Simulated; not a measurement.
Ru(C5H4Me)(CO)2(OH) (C8H8O3Ru), relaxed as a singlet with RKS r2SCAN-D4/def2-SVP, starting from the GFN2-xTB geometry. Force threshold 0.03 eV/Å.

In the def2 sets Ru takes a core potential; there is no spin–orbit coupling. The relaxation made no stability test and no search for a lower SCF solution.

Start:

```xyz
20

Ru    0.550   -0.764   -0.416
C    -0.797    0.844    0.449
C    -2.219    0.827    0.928
C     0.355    0.750    1.268
C     1.501    1.055    0.493
C     1.057    1.399   -0.817
C    -0.357    1.263   -0.848
H    -2.900    0.544    0.128
H    -2.498    1.824    1.278
H    -2.339    0.129    1.753
H     0.352    0.538    2.328
H     2.497    1.216    0.882
H     1.666    1.835   -1.598
H    -1.003    1.587   -1.654
C     1.932   -1.573   -1.338
O     2.802   -2.041   -1.917
C    -0.690   -1.839   -1.259
O    -1.492   -2.459   -1.791
O     0.728   -2.105    1.182
H     0.855   -3.029    0.949
```

Problem. Estimate the energy that the relaxation releases and the steps that it takes.

Solution. 25.6 kJ/mol, in 8 steps; 52 s on 4 threads of Arm Neoverse V2 on a shared host. No frequencies were taken in this run, so the end may be a saddle point.

Problem. Does the start keep its bonding?

Solution. By distances, no bond broke or formed. The bond that changes most is Ru1–O19, from 2.09 to 2.02 Å (atoms count from 1).

Problem. Predict the relaxed structure.

Solution. 
| atom | x (Å) | y (Å) | z (Å) |
| --- | --- | --- | --- |
| Ru1 | 0.544 | -0.751 | -0.354 |
| C2 | -0.790 | 0.924 | 0.491 |
| C3 | -2.205 | 0.767 | 0.947 |
| C4 | 0.382 | 0.852 | 1.301 |
| C5 | 1.533 | 1.122 | 0.511 |
| C6 | 1.079 | 1.372 | -0.835 |
| C7 | -0.341 | 1.250 | -0.847 |
| H8 | -2.845 | 0.382 | 0.140 |
| H9 | -2.622 | 1.735 | 1.274 |
| H10 | -2.268 | 0.069 | 1.795 |
| H11 | 0.397 | 0.531 | 2.344 |
| H12 | 2.566 | 1.135 | 0.858 |
| H13 | 1.707 | 1.634 | -1.686 |
| H14 | -0.990 | 1.404 | -1.711 |
| C15 | 1.938 | -1.523 | -1.293 |
| O16 | 2.824 | -1.932 | -1.913 |
| C17 | -0.716 | -1.738 | -1.272 |
| O18 | -1.544 | -2.280 | -1.873 |
| O19 | 0.644 | -2.021 | 1.220 |
| H20 | 0.707 | -2.931 | 0.903 |
Bond lengths: 7 × C–Ru 1.85 to 2.31 Å; 6 × C–C 1.42 to 1.50 Å; 2 × C–O 1.16 Å; 1 × O–Ru 2.02 Å; 7 × C–H 1.09 to 1.10 Å; 1 × H–O 0.97 Å.
